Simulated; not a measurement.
Results at the PBE0-D4/def2-TZVP geometry: HOMO–LUMO gap (PBE0/def2-TZVPP) 7.83 eV; LUMO energy (ωB97M-V/def2-TZVPP) 2.04 eV; HOMO energy (ωB97M-V/def2-TZVPP) -9.79 eV.

**Question.** Which molecule gave them?
A. `CC#C[SiH2]C`
B. `C[C@H]1C[C@@H]1S`
C. `C#C[SiH2]CC`
D. `C1=C[Se]CC1`

**Answer.** A. The others give `C[C@H]1C[C@@H]1S`: 7.38, 2.45, -8.92; `C#C[SiH2]CC`: 8.00, 1.85, -10.25; `C1=C[Se]CC1`: 5.81, 2.03, -7.85.

Wall-clock times of runs on species here: PBE0-D4/def2-TZVP relaxation (4 runs), 16 to 37 s each. They ran on 4 threads of various AMD EPYC, Arm Neoverse and Intel Xeon processors. Shared hosts; development build.
